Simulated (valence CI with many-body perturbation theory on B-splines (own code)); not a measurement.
Results of a calculation; reference values are marked as such.
Cm XXV: what each term of the Hamiltonian does

Level of theory: relativistic CI+MBPT: four valence electrons over a frozen Dirac-Fock core [Xe] 4f14, radial functions for each j: 9 s, 9 p, 10 d, 8 f, 5 g, 3 h, 1 i, with the one-electron correlation potential Σ1, the two-electron term Σ2, the three-electron term Σ3, Breit, model QED; selected CI, second order for the rest (own B-spline code, finite nucleus).

No measured levels were compared; by estimate terms of the open shell hold to 2 to 4 % of their energy, and close levels can change places. Only levels of the ground parity were solved; by the run's estimate the other parity begins above the list, which can be wrong where configurations are misplaced.

Each rung adds one term. CI alone is the Dirac-Coulomb CI over the frozen core; QED comes last and gives the full result, which names the levels. Energies are above (5d3/2^4) J=0 on the same rung, in cm⁻¹.

Levels are named by their leading jj configuration (3d3/2^4 stands for four electrons in 3d with j = 3/2), which in mixed levels can hold well under half, so a name can repeat and another be missing. Letters in brackets count levels of one name in rising energy.

| Level | CI alone |
| --- | --- |
| (5d3/2^3 5d5/2) J=1 | 94798 |
| (5d3/2^3 5d5/2) J=4 | 122239 |
| (5d3/2^3 5d5/2) J=2 | 123573 |
| (5d3/2^3 5d5/2) J=3 | 131156 |
| (5d3/2^2 5d5/2^2) J=0 [a] | 207375 |
| (5d3/2^2 5d5/2^2) J=2 [a] | 209828 |
| (5d3/2^2 5d5/2^2) J=4 [a] | 215847 |
| (5d3/2^2 5d5/2^2) J=3 [a] | 218054 |
| (5d3/2^2 5d5/2^2) J=5 | 229268 |
| (5d3/2^2 5d5/2^2) J=1 | 233645 |
| (5d3/2^2 5d5/2^2) J=6 | 237385 |
| (5d3/2^2 5d5/2^2) J=3 [b] | 242820 |
| (5d3/2^2 5d5/2^2) J=4 [b] | 245356 |
| (5d3/2^2 5d5/2^2) J=2 [b] | 245955 |
| (5d3/2^2 5d5/2^2) J=2 [c] | 268389 |
| (5d3/2^2 5d5/2^2) J=4 [c] | 279485 |

What do these energies become with core correlation, Breit and QED?

(5d3/2^3 5d5/2) J=1 95447 (+648); (5d3/2^3 5d5/2) J=4 120471 (-1769); (5d3/2^3 5d5/2) J=2 122823 (-750); (5d3/2^3 5d5/2) J=3 129453 (-1703); (5d3/2^2 5d5/2^2) J=0 [a] 208789 (+1414); (5d3/2^2 5d5/2^2) J=2 [a] 210284 (+456); (5d3/2^2 5d5/2^2) J=4 [a] 215395 (-453); (5d3/2^2 5d5/2^2) J=3 [a] 217376 (-678); (5d3/2^2 5d5/2^2) J=5 227032 (-2236); (5d3/2^2 5d5/2^2) J=1 233493 (-151); (5d3/2^2 5d5/2^2) J=6 234317 (-3069); (5d3/2^2 5d5/2^2) J=3 [b] 240953 (-1867); (5d3/2^2 5d5/2^2) J=4 [b] 242977 (-2379); (5d3/2^2 5d5/2^2) J=2 [b] 244688 (-1267); (5d3/2^2 5d5/2^2) J=2 [c] 268505 (+116); (5d3/2^2 5d5/2^2) J=4 [c] 276590 (-2896).

How does the ionisation energy move along the ladder, and which term matters most?

CI alone 655.38, + Σ1 657.68, + Σ2 659.29, + Σ3 659.30, + Breit 658.86, + QED 658.93 eV. The largest step is Σ1, 2.30 eV. NIST lists 657 ± 4 eV (theoretical).

Time and hardware: the calculation behind this took 2.7 min (wall time) on one thread of Arm Neoverse V2. The host was shared, so the time is rough.
